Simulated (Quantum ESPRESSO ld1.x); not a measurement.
Task: The mean radii <r> (bohr) of the occupied orbitals of an atom or ion are listed with their occupations. All-electron calculation, scalar-relativistic Kohn-Sham, relativistic LDA (MacDonald-Vosko exchange, VWN5 correlation), spin-unpolarised, spherical densities, point nucleus. Program: ld1.x of Quantum ESPRESSO 7.5.

orbital  occ.      <r>
1s          2  0.01284
2s          2  0.05389
2p          6  0.05083
3s          2   0.1391
3p          6   0.1443
3d         10   0.1314
4s          2   0.2997
4p          6   0.3247
4d         10   0.3357
4f         14   0.3277
5s          2   0.6140
5p          6   0.6934
5d         10   0.8050
6s          2    1.345
6p          6    1.674
5f          7    1.214
6d          1    2.592

Name the element and its charge.

Result: Z = 96, curium, charge +2: Cm2+ in [Rn] 5f7 6d1. The 1s radius gives Z: for a bare nucleus <r> = (2 gamma + 1)/(2Z) with gamma = sqrt(1 - (Z/c)^2), 0.01264 bohr for Z = 96, and screening makes it slightly larger (0.01284 here). The occupations add up to 94, and the charge is Z minus that.

Cost: the calculation behind this took 0.84 s of wall time on one thread (processor not recorded).
